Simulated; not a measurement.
The astatine ion At+, configuration [Hg] 6p4.

Calculated with a radial shooting solver on a logarithmic mesh with Libxc functionals: Dirac Kohn-Sham, PBEsol, spin-unpolarised, spherical densities, finite nucleus; open shells fill j = l - 1/2 first; Fermi nuclear charge, rms radius 5.5391 fm.

Energy parts (hartree):
| part | energy |
|---|---|
| total | -22913.2539 |
| kinetic | 27010.6420 |
| electron-nucleus | -58246.5808 |
| Hartree | 8731.9929 |
| exchange-correlation | -409.3081 |

Orbitals (lengths in bohr, moments of r in powers of bohr):
[
 {"orbital": "1s1/2", "occ.": "2", "eigenvalue (hartree)": "-3514.987", "<r^4>": "2.960e-07", "small-component weight": "1.06e-01"},
 {"orbital": "2s1/2", "occ.": "2", "eigenvalue (hartree)": "-636.9493", "<r^4>": "0.00004173", "small-component weight": "2.46e-02"},
 {"orbital": "2p1/2", "occ.": "2", "eigenvalue (hartree)": "-612.9346", "<r^4>": "0.00002436", "small-component weight": "2.47e-02"},
 {"orbital": "2p3/2", "occ.": "4", "eigenvalue (hartree)": "-517.4483", "<r^4>": "0.00004103", "small-component weight": "2.15e-02"},
 {"orbital": "3s1/2", "occ.": "2", "eigenvalue (hartree)": "-155.6107", "<r^4>": "0.001498", "small-component weight": "8.34e-03"},
 {"orbital": "3p1/2", "occ.": "2", "eigenvalue (hartree)": "-144.6475", "<r^4>": "0.001288", "small-component weight": "8.29e-03"},
 {"orbital": "3p3/2", "occ.": "4", "eigenvalue (hartree)": "-123.1248", "<r^4>": "0.001887", "small-component weight": "7.35e-03"},
 {"orbital": "3d3/2", "occ.": "4", "eigenvalue (hartree)": "-105.1322", "<r^4>": "0.001223", "small-component weight": "7.24e-03"},
 {"orbital": "3d5/2", "occ.": "6", "eigenvalue (hartree)": "-100.6041", "<r^4>": "0.001369", "small-component weight": "7.00e-03"},
 {"orbital": "4s1/2", "occ.": "2", "eigenvalue (hartree)": "-36.86289", "<r^4>": "0.03202", "small-component weight": "2.92e-03"},
 {"orbital": "4p1/2", "occ.": "2", "eigenvalue (hartree)": "-32.03892", "<r^4>": "0.03335", "small-component weight": "2.83e-03"},
 {"orbital": "4p3/2", "occ.": "4", "eigenvalue (hartree)": "-26.66047", "<r^4>": "0.04782", "small-component weight": "2.46e-03"},
 {"orbital": "4d3/2", "occ.": "4", "eigenvalue (hartree)": "-18.80542", "<r^4>": "0.05343", "small-component weight": "2.26e-03"},
 {"orbital": "4d5/2", "occ.": "6", "eigenvalue (hartree)": "-17.80220", "<r^4>": "0.05933", "small-component weight": "2.17e-03"},
 {"orbital": "4f5/2", "occ.": "6", "eigenvalue (hartree)": "-7.56249", "<r^4>": "0.07890", "small-component weight": "1.81e-03"},
 {"orbital": "4f7/2", "occ.": "8", "eigenvalue (hartree)": "-7.32379", "<r^4>": "0.08335", "small-component weight": "1.78e-03"},
 {"orbital": "5s1/2", "occ.": "2", "eigenvalue (hartree)": "-7.12999", "<r^4>": "0.6935", "small-component weight": "8.37e-04"},
 {"orbital": "5p1/2", "occ.": "2", "eigenvalue (hartree)": "-5.40245", "<r^4>": "0.8968", "small-component weight": "7.48e-04"},
 {"orbital": "5p3/2", "occ.": "4", "eigenvalue (hartree)": "-4.30368", "<r^4>": "1.334", "small-component weight": "6.31e-04"},
 {"orbital": "5d3/2", "occ.": "4", "eigenvalue (hartree)": "-1.84321", "<r^4>": "3.134", "small-component weight": "4.42e-04"},
 {"orbital": "5d5/2", "occ.": "6", "eigenvalue (hartree)": "-1.69895", "<r^4>": "3.603", "small-component weight": "4.16e-04"},
 {"orbital": "6s1/2", "occ.": "2", "eigenvalue (hartree)": "-1.00740", "<r^4>": "26.01", "small-component weight": "1.55e-04"},
 {"orbital": "6p1/2", "occ.": "2", "eigenvalue (hartree)": "-0.61296", "<r^4>": "53.64", "small-component weight": "1.09e-04"},
 {"orbital": "6p3/2", "occ.": "2", "eigenvalue (hartree)": "-0.49015", "<r^4>": "87.95", "small-component weight": "8.42e-05"}
]

The highest occupied level is 6p3/2 at -13.338 eV. For comparison, the ionisation energy in NIST's Atomic Spectra Database is 17.88 eV (semi-empirical). In exact Kohn-Sham theory the highest level is minus the ionisation energy, but local and semilocal functionals leave it too shallow, through self-interaction and a potential that decays too fast; potentials with the right tail come closer. Summed over all electrons, <r^2> = 63.10 bohr^2, which gives a Langevin (diamagnetic) susceptibility term of -50 x 10^-6 cm^3/mol. The density falls to 0.001 e/bohr^3 at r = 4.28 bohr.

Beside tabulated values, note that spin-unpolarised runs miss the spin-polarisation part of the exchange energy of open shells.

The calculation behind this took 0.15 s (wall time) on one thread (processor not recorded).
